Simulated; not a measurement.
Reactions of CH7ClOSi2 (`[SiH3]OC[SiH2]Cl`).

Computed with an electronic-structure code on PBE0-D4/def2-TZVP structures; ΔE is electronic, products minus reactants. CBS: MP2 limit from def2 TZ/QZ plus the TZ coupled-cluster correction, frozen cores. This one scheme is used for every species. Functionals use def2-TZVPP. For Br outer-core shells are correlated without core-valence functions, which leaves a few kJ/mol of doubt a bond. Scalar relativity is left out up to krypton. One conformer a species, not always the lowest.

| reaction | B2PLYP (kcal/mol) | HF/CBS(def2) (kcal/mol) | ωB97M-V (kcal/mol) | CCSD/CBS(def2) (kcal/mol) | CCSD(T)/CBS(def2) (kcal/mol) |
| --- | --- | --- | --- | --- | --- |
| `[SiH3]OC[SiH2]Cl` + `C=CBBr` → `Cl[SiH2]BBr` + `C=CCO[SiH3]` | 15.8 | 15.8 | 16.0 | 14.5 | 14.6 |
| `[SiH3]OC[SiH2]Cl` + NH₃ → `NC[SiH2]Cl` + silanol | -4.0 | -3.4 | -4.3 | -4.3 | -4.2 |
| `[SiH3]OC[SiH2]Cl` + H₂ → `CO[SiH3]` + `[SiH3]Cl` | -8.5 | -13.5 | -6.7 | -7.9 | -6.7 |
| `[SiH3]OC[SiH2]Cl` + `C=C(O)Cl` → `C=C(Cl)O[SiH3]` + `OC[SiH2]Cl` | 0.4 | 2.2 | -0.2 | 0.2 | -0.2 |
| `[SiH3]OC[SiH2]Cl` + `NC(N)=O` → `NC(=O)N[SiH3]` + `OC[SiH2]Cl` | 9.1 | 11.6 | 7.9 | 8.4 | 7.9 |
| `[SiH3]OC[SiH2]Cl` → `C[SiH](Cl)[SiH2]O` | -24.2 | -19.6 | -24.7 | -25.4 | -26.0 |
| `[SiH3]OC[SiH2]Cl` + `F[Si](F)(S)Cl` → `F[Si](F)(Cl)S[SiH2]Cl` + `CO[SiH3]` | -16.9 | -16.1 | -17.5 | -17.3 | -17.8 |
| `[SiH3]OC[SiH2]Cl` → `CO[SiH]([SiH3])Cl` | -5.9 | -4.0 | -5.5 | -6.0 | -6.4 |
| `[SiH3]OC[SiH2]Cl` + `[SiH3]S` → `[SiH3]OC[SiH2]S` + `[SiH3]Cl` | 0.1 | 0.8 | -0.2 | 0.1 | -0.1 |
| `[SiH3]OC[SiH2]Cl` → `CO[SiH3]` + `[SiH]Cl` | 42.0 | 40.8 | 42.9 | 43.8 | 44.4 |

Largest T1 diagnostic: 0.014, for `NC(=O)N[SiH3]`.

Wall times of runs on species here (2 to 13 atoms): PBE0-D4/def2-TZVPP single point (22 runs), 0.05 to 8 s each on 2 to 4 threads, plus one NVIDIA H100 GPU for one of the runs; PBE0-D4/def2-TZVP vibrational analysis (17 runs), 0.15 s to 4.9 min each on 2 to 4 threads. They ran on various AMD EPYC, Arm Neoverse and Intel Xeon processors (where recorded). Some hosts and some GPUs were shared, and the program was a development build.
